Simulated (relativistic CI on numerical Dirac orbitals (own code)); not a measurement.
## Level scheme of Rg LI

Calculated at this level of theory: Dirac-Coulomb-Breit CI, orbitals from a KLI potential per configuration, a model potential for QED, unscaled Slater integrals (own radial code, finite nucleus).

CI space (outside the closed core [Kr]): 4d10 4f14 5s, 4d10 4f14 5p, 4d10 4f14 5d, 4d10 4f13 5s2, 4d10 4f14 5f, 4d10 4f14 5g, 4d10 4f12 5s 5p2, 4d10 4f13 5s 5p, 4d10 4f13 5p2, 4d10 4f12 5s2 5p, 4d10 4f12 5s 5d2, 4d9 4f14 5s2, 4d10 4f13 5p 5d, 4d10 4f14 6s, 4d10 4f13 5s 5d, 4d10 4f12 5s2 5d. Levels of other configurations are missing.

The lowest level is 4d10 4f14 5s 2S_1/2, with 100 % of that term; Hund's rules for 4d10 4f14 5s give 2S with J = 1/2, in agreement.

```
No.     Configuration  Term     J   E (eV)    %       Next component (%)  Landé g
  1      4d10 4f14 5s    2S   1/2    0.000  100                             1.994
  2      4d10 4f14 5p   2P°   1/2  111.800  100                             0.658
  3      4d10 4f14 5p   2P°   3/2  374.816  100                             1.328
  4     4d10 4f13 5s2   2F°   7/2  385.908  100                             1.134
  5     4d10 4f13 5s2   2F°   5/2  421.663  100                             0.847
  6   4d10 4f13 5s 5p    4D   7/2  485.259   31                    27 4F    1.178
  7   4d10 4f13 5s 5p    2G   9/2  493.143   42                    33 4G    1.179
  8   4d10 4f13 5s 5p    2G   7/2  493.280   33                    28 2F    1.107
  9   4d10 4f13 5s 5p    2D   5/2  493.631   39                    26 2F    1.081
 10   4d10 4f13 5s 5p    4G   5/2  521.279   56                    16 2F    0.767
 11   4d10 4f13 5s 5p    2G   7/2  529.153   42                    31 4G    0.984
 12   4d10 4f13 5s 5p    2D   5/2  529.696   29                    28 2F    0.982
 13   4d10 4f13 5s 5p    4F   3/2  529.961   45                    41 2D    0.656
 14      4d10 4f14 5d    2D   3/2  542.559   98     1 4d10 4f13 5s 5p 4F    0.792
 15      4d10 4f14 5d    2D   5/2  587.559  100                             1.195
 16     4d10 4f13 5p2   2F°   7/2  610.780   38                   18 4F°    1.134
 17     4d10 4f13 5p2   2F°   5/2  647.264   42                   29 4G°    0.846
 18   4d10 4f13 5s 5p    4G  11/2  750.263  100                             1.265
 19   4d10 4f13 5s 5p    2D   3/2  752.412   74                    23 4D    0.866
 20   4d10 4f13 5s 5p    4D   5/2  753.100   38                    30 2F    1.145
 21   4d10 4f13 5s 5p    2F   7/2  754.197   35                    29 4D    1.221
 22   4d10 4f13 5s 5p    4F   9/2  754.360   55                    27 2G    1.236
 23   4d10 4f13 5s 5p    2D   5/2  764.732   67                    20 2F    1.110
 24   4d10 4f13 5s 5p    2G   9/2  765.955   71                    15 4F    1.145
 25   4d10 4f13 5s 5p    2F   7/2  768.673   67                    17 2G    1.117
 26   4d10 4f13 5s 5p    4D   1/2  784.367  100                            -0.017
 27   4d10 4f13 5s 5p    4D   3/2  786.716   63                    24 4F    0.948
 28   4d10 4f13 5s 5p    2G   9/2  788.025   60                    36 4G    1.134
 29   4d10 4f13 5s 5p    4F   5/2  789.536   48                    22 4D    1.060
 30   4d10 4f13 5s 5p    4F   7/2  790.156   32                    29 4G    1.093
 31      4d10 4f14 5f   2F°   5/2  790.749  100                             0.852
 32   4d10 4f13 5s 5p    2D   3/2  800.268   71                    27 4F    0.686
 33   4d10 4f13 5s 5p    2G   7/2  802.086   68                    17 2F    0.952
 34      4d10 4f14 5f   2F°   7/2  803.445  100                             1.139
 35   4d10 4f13 5s 5p    2F   5/2  804.215   68                    14 4G    0.873
 36     4d10 4f13 5p2   4F°   9/2  868.285   54                   31 4G°    1.241
 37     4d10 4f13 5p2   2F°   5/2  869.795   49                   27 4F°    0.981
 38     4d10 4f13 5p2   2H°  11/2  870.265   65                   32 4G°    1.142
 39     4d10 4f13 5p2   2P°   3/2  870.376   58                   29 2D°    1.133
 40     4d10 4f13 5p2   2D°   5/2  871.779   68                   20 4D°    1.192
 41     4d10 4f13 5p2   2G°   7/2  871.792   42                   22 4D°    1.086
 42     4d10 4f13 5p2   2F°   7/2  873.389   56                   32 4D°    1.210
 43     4d10 4f13 5p2   2G°   9/2  874.381   70                   20 4G°    1.116
 44  4d10 4f12 5s2 5p   4G°  11/2  883.742   55                   23 2H°    1.183
 45  4d10 4f12 5s2 5p   2I°  13/2  884.793   43                   26 4I°    1.106
 46  4d10 4f12 5s2 5p   2F°   7/2  886.124   32                   32 4D°    1.187
 47  4d10 4f12 5s2 5p   2G°   9/2  886.851   36                   27 2H°    1.081
 48  4d10 4f12 5s2 5p   2D°   3/2  894.654   36                   30 2P°    1.159
 49  4d10 4f12 5s2 5p   2F°   5/2  895.053   45                   25 2D°    0.996
 50     4d10 4f13 5p2   4F°   3/2  902.600   75                   20 2D°    0.508
 51     4d10 4f13 5p2   2P°   1/2  905.619   66                   32 4D°    0.439
 52     4d10 4f13 5p2   2H°   9/2  906.234   61                   22 2G°    0.985
 53     4d10 4f13 5p2   4G°   7/2  906.397   44                   30 2F°    1.039
 54     4d10 4f13 5p2   4G°   5/2  906.847   46                   17 2F°    0.821
 55  4d10 4f12 5s2 5p   2P°   1/2  908.660   56                   31 4D°    0.658
 56      4d9 4f14 5s2    2D   5/2  909.083   99     1 4d10 4f13 5s 5p 2D    1.190
 57     4d10 4f13 5p2   2D°   3/2  909.156   58                   34 4D°    0.949
 58     4d10 4f13 5p2   2G°   7/2  909.631   61                   14 2F°    0.970
 59     4d10 4f13 5p2   2F°   5/2  910.683   44                   24 2D°    1.041
 60  4d10 4f12 5s2 5p   4I°  11/2  919.028   52                   20 2I°    0.989
 61  4d10 4f12 5s2 5p   4H°   9/2  919.480   32                   31 4G°    1.041
 62  4d10 4f12 5s2 5p   4G°   7/2  921.610   30                   26 2G°    1.028
 63  4d10 4f12 5s2 5p   2H°   9/2  922.387   35                   27 2G°    1.007
 64   4d10 4f13 5s 5d   4P°   5/2  922.579   24  24 4d10 4f12 5s2 5p 4F°    1.261
 65   4d10 4f13 5s 5d   4P°   5/2  923.135   33                   19 4D°    1.309
 66  4d10 4f12 5s2 5p   2F°   7/2  923.789   31                   28 4G°    1.065
 67   4d10 4f13 5s 5d   2H°   9/2  925.561   49                   33 4H°    0.969
 68   4d10 4f13 5s 5d   4F°   7/2  927.334   37                   24 4D°    1.173
 69   4d10 4f13 5s 5d   2P°   3/2  927.787   37                   18 2D°    1.200
 70   4d10 4f13 5s 5d   2H°  11/2  928.116   41                   38 4H°    1.116
```

Energies count from the lowest computed level; ° marks odd parity.

The mean weight of the leading LS term, summed over parents, in these 70 levels is 58 %, and that of the leading jj configuration (from the same eigenvectors) 98 %, so jj coupling describes them better and the LS labels are nominal.

At this charge energies of transitions that change n are usually good to better than 1 %, and those within a shell (Δn = 0) to a few per cent.

LS names give the leading component of a level, which can be under half, so a name can repeat, a term be missing and a line seem to break the LS rules.

Run time: the run behind this took 2.8 s on one thread (processor not recorded).
